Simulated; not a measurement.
Harmonic frequencies (cm⁻¹) at PBE0-D4/def2-TZVP from the program: 69, 151, 168, 200, 267, 291, 341, 351, 428, 559, 681, 787, 813, 897, 936, 994, 1017, 1027, 1048, 1298, 1445, 1679, 3136, 3153, 3221, 3924, 3931.

Each molecule was computed in one conformer, which needn't be the lowest.

Which molecule is it?
A. `C[C@]1(F)O[Si@H]1O`
B. `CC(=O)O[SiH2]F`
C. `C=C[Si](O)(O)F`
D. `C=C(F)[SiH](O)O`

C.

Wall times of runs on species here: PBE0-D4/def2-TZVP vibrational analysis (4 runs), 2.4 to 5.4 min each. They ran on 4 threads of Arm Neoverse N1 or Arm Neoverse V1 (where recorded). Some shared hosts; development build.
